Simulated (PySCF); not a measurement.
C₂H₅Se, charge -1, singlet, at a GFN2-xTB geometry (a state made from the parent by changing its charge) (in this run its highest filled SCF level lies above zero, so its values depend strongly on the basis, on diffuse functions most of all); PBE/6-31G (PySCF).

Input for PySCF:
```python
from pyscf import gto, scf, dft

mol = gto.Mole()
mol.atom = '''
    C    -2.049144   -0.454453    0.148069
    C    -0.641246   -1.002202    0.219135
    Se    0.713378    0.378874   -0.095886
    H    -2.232187   -0.020193   -0.833114
    H    -2.779203   -1.249143    0.327968
    H    -2.184356    0.326805    0.893830
    H    -0.482500   -1.774572   -0.536546
    H    -0.434271   -1.424686    1.204770
'''
mol.basis = '6-31g'
mol.charge = -1
mol.spin = 0
mol.verbose = 4
mol.build()

mf = dft.RKS(mol)
mf.xc = 'pbe'
mf.kernel()
mf.analyze()
```

It wrote (shortened):

```
PySCF version 2.14.0

[INPUT] verbose = 4
[INPUT] num. atoms = 8
[INPUT] num. electrons = 52
[INPUT] charge = -1
[INPUT] spin (= nelec alpha-beta = 2S) = 0
[INPUT] symmetry False subgroup None
[INPUT] Mole.unit = angstrom
[INPUT] Symbol           X                Y                Z      unit          X                Y                Z       unit  Magmom
[INPUT]  1 C     -2.049144000000  -0.454453000000   0.148069000000 AA   -3.872320949796  -0.858791706487   0.279809857538 Bohr   0.0
[INPUT]  2 C     -0.641246000000  -1.002202000000   0.219135000000 AA   -1.211779318473  -1.893887301491   0.414105134307 Bohr   0.0
[INPUT]  3 Se     0.713378000000   0.378874000000  -0.095886000000 AA    1.348089043290   0.715968095718  -0.181198279180 Bohr   0.0
[INPUT]  4 H     -2.232187000000  -0.020193000000  -0.833114000000 AA   -4.218222088815  -0.038159239633  -1.574357290541 Bohr   0.0
[INPUT]  5 H     -2.779203000000  -1.249143000000   0.327968000000 AA   -5.251932514570  -2.360538160418   0.619769697621 Bohr   0.0
[INPUT]  6 H     -2.184356000000   0.326805000000   0.893830000000 AA   -4.127834598550   0.617571946138   1.689093901920 Bohr   0.0
[INPUT]  7 H     -0.482500000000  -1.774572000000  -0.536546000000 AA   -0.911792855103  -3.353455068322  -1.013924993231 Bohr   0.0
[INPUT]  8 H     -0.434271000000  -1.424686000000   1.204770000000 AA   -0.820653253841  -2.692266353502   2.276685343092 Bohr   0.0

nuclear repulsion = 160.033392009264
number of shells = 31
number of NR pGTOs = 154
number of NR cGTOs = 55
basis = 6-31g
ecp = {}

******** <class 'pyscf.dft.rks.RKS'> ********
method = RKS
initial guess = minao
damping factor = 0
level_shift factor = 0
DIIS = <class 'pyscf.scf.diis.CDIIS'>
diis_start_cycle = 1
diis_space = 8
diis_damp = 0
SCF conv_tol = 1e-09
SCF conv_tol_grad = None
SCF max_cycles = 50
direct_scf = True
direct_scf_tol = 1e-13
XC library pyscf.dft.libxc version 7.1.2
    S. Lehtola, C. Steigemann, M. J. T. Oliveira, and M. A. L. Marques,  SoftwareX 7, 1–5 (2018)
XC functionals = pbe
    J. P. Perdew, K. Burke, and M. Ernzerhof,  Phys. Rev. Lett. 77, 3865 (1996)
    J. P. Perdew, K. Burke, and M. Ernzerhof,  Phys. Rev. Lett. 78, 1396 (1997)
    J. P. Perdew, K. Burke, and M. Ernzerhof,  Phys. Rev. Lett. 77, 3865 (1996)
    J. P. Perdew, K. Burke, and M. Ernzerhof,  Phys. Rev. Lett. 78, 1396 (1997)
radial grids:
    Treutler-Ahlrichs [JCP 102, 346 (1995); DOI:10.1063/1.469408] (M4) radial grids

becke partition: Becke, JCP 88, 2547 (1988); DOI:10.1063/1.454033
pruning grids: <function nwchem_prune>
grids dens level: 3
symmetrized grids: False
atomic radii adjust function: <function treutler_atomic_radii_adjust>
small_rho_cutoff = 0
Set gradient conv threshold to 3.16228e-05
Initial guess from minao.
tot grids = 97704
init E= -2478.99166900674
  HOMO = -0.250393698440651  LUMO = -0.0508049116582461  gap/eV = 5.43109
cycle= 1 E= -2479.815153297  delta_E= -0.823  |g|= 0.575  |ddm|=  2.6
  HOMO = 0.177353204502538  LUMO = 0.275154684831858  gap/eV = 2.66131
cycle= 2 E= -2479.72963452738  delta_E= 0.0855  |g|= 0.847  |ddm|= 2.86
  HOMO = 0.0786901213847788  LUMO = 0.226853003858095  gap/eV = 4.03172
cycle= 3 E= -2479.93068736604  delta_E= -0.201  |g|= 0.0514  |ddm|= 1.62
  HOMO = 0.0682965232842007  LUMO = 0.225520313627571  gap/eV = 4.27828
cycle= 4 E= -2479.93118449572  delta_E= -0.000497  |g|= 0.0451  |ddm|= 0.199
  HOMO = 0.0695983859221341  LUMO = 0.223903611081827  gap/eV = 4.19886
cycle= 5 E= -2479.93178312607  delta_E= -0.000599  |g|= 0.00462  |ddm|= 0.0635
  HOMO = 0.0699994970038501  LUMO = 0.224101200933964  gap/eV = 4.19332
cycle= 6 E= -2479.93178601418  delta_E= -2.89e-06  |g|= 0.000389  |ddm|= 0.00721
  HOMO = 0.0699166561526771  LUMO = 0.224081675298018  gap/eV = 4.19504
cycle= 7 E= -2479.93178607166  delta_E= -5.75e-08  |g|= 0.000169  |ddm|= 0.00123
  HOMO = 0.0699287062252628  LUMO = 0.224084223039835  gap/eV = 4.19479
cycle= 8 E= -2479.93178607922  delta_E= -7.56e-09  |g|= 4.06e-05  |ddm|= 0.000271
  HOMO = 0.0699243272856028  LUMO = 0.224081154744366  gap/eV = 4.19482
cycle= 9 E= -2479.93178607968  delta_E= -4.62e-10  |g|= 6.29e-06  |ddm|= 8.6e-05
  HOMO = 0.0699237205025019  LUMO = 0.224080262709665  gap/eV = 4.19481
Extra cycle  E= -2479.93178607968  delta_E= -2.27e-12  |g|= 7.35e-06  |ddm|= 2.71e-05
converged SCF energy = -2479.93178607968
**** SCF Summaries ****
Total Energy =                       -2479.931786079680023
Nuclear Repulsion Energy =             160.033392009264389
One-electron Energy =                -3781.305185461376823
Two-electron Energy =                 1141.340007372432638
Two-electron Coulomb Energy =         1241.036861687434794
DFT Exchange-Correlation Energy =      -99.696854315002170
HOMO-LUMO gap [eV] =                     4.194813177507537
**** MO energy ****
MO #1   energy= -451.696333846797  occ= 2
MO #2   energy= -57.0503081769897  occ= 2
MO #3   energy= -51.204432055602   occ= 2
MO #4   energy= -51.2003685640458  occ= 2
MO #5   energy= -51.2002626680542  occ= 2
MO #6   energy= -9.71189543814359  occ= 2
MO #7   energy= -9.71072580635465  occ= 2
MO #8   energy= -7.20457213982031  occ= 2
MO #9   energy= -5.20058273246501  occ= 2
MO #10  energy= -5.18704100156827  occ= 2
MO #11  energy= -5.18669961167594  occ= 2
MO #12  energy= -1.61383905176607  occ= 2
MO #13  energy= -1.60916069766786  occ= 2
MO #14  energy= -1.60891482074754  occ= 2
MO #15  energy= -1.59823457083964  occ= 2
MO #16  energy= -1.59821790711689  occ= 2
MO #17  energy= -0.515890739413326 occ= 2
MO #18  energy= -0.391813096142208 occ= 2
MO #19  energy= -0.294204131458416 occ= 2
MO #20  energy= -0.222625907258584 occ= 2
MO #21  energy= -0.196760325821812 occ= 2
MO #22  energy= -0.151989620961386 occ= 2
MO #23  energy= -0.130659794685507 occ= 2
MO #24  energy= -0.0496453260899758 occ= 2
MO #25  energy= 0.0676367205344611 occ= 2
MO #26  energy= 0.0699237205025019 occ= 2
MO #27  energy= 0.224080262709665  occ= 0
MO #28  energy= 0.255366164637896  occ= 0
MO #29  energy= 0.292266875920781  occ= 0
MO #30  energy= 0.292677287957359  occ= 0
MO #31  energy= 0.309249320928965  occ= 0
MO #32  energy= 0.32738041137855   occ= 0
MO #33  energy= 0.369128012619885  occ= 0
MO #34  energy= 0.447278611858808  occ= 0
 ** Mulliken pop on meta-lowdin orthogonal AOs  **
 ** Mulliken pop  **
 ** Mulliken atomic charges  **
charge of    0C =     -0.32466
charge of    1C =     -0.27325
charge of    2Se =     -0.83225
charge of    3H =      0.09941
charge of    4H =      0.06149
charge of    5H =      0.09941
charge of    6H =      0.08492
charge of    7H =      0.08492

WARN: System has nonzero charge -1; the dipole moment is origin-dependent.
Location of origin: [0. 0. 0.]

Dipole moment(X, Y, Z, Debye): -2.68893, -1.78414,  0.43297
```
